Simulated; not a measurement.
`O[SiH](F)C[SiH3]` + HCl → `O[SiH](F)CCl` + SiH₄  (substitution at a C–Si bond)

Gas-phase electronic energies from the program, PBE0-D4/def2-TZVP geometries. CBS: MP2 limit from def2 TZ/QZ plus the TZ coupled-cluster correction, frozen cores. This one scheme is used for every species. DFT in def2-TZVPP. One conformer a species, not always the lowest.

| level | ΔE (kJ/mol) |
| --- | --- |
| ωB97M-V | 76.5 |
| HF/def2-TZVPP | 68.8 |
| MP2/def2-TZVPP | 82.1 |
| MP2/def2-QZVPP | 82.0 |

Question: What does CCSD(T)/CBS give? (Estimate.)

Answer: Computed: +78.1 kJ/mol. The listed levels differ from it by -1.6, -9.3, 4.0, 3.9 kJ/mol.

Largest T1 diagnostic among the species: 0.011.

From PBE to PBE0 (25 % exact exchange), in def2-TZVPP and without D4, ΔE moves by +4.2 kJ/mol. In def2-TZVPP, CCSD(T) changes the Hartree–Fock value by +9.8 kJ/mol (the triples alone add −0.4 kJ/mol) and MP2 changes it by +13.3 kJ/mol.

CCSD(T)/CBS has its own doubt, a few kJ/mol and more with outer-core shells, so smaller differences from it don't rank the levels.

Wall-clock times of runs on species here (2 to 12 atoms): PBE0-D4/def2-TZVPP single point (4 runs), 0.2 to 5.5 s each; CCSD(T)/def2-TZVPP single point (4 runs), 0.25 s to 4.8 min each. They ran on 2 to 4 threads of Arm Neoverse V1 (where recorded). Some hosts were shared, so the times are rough. The program was a development build.
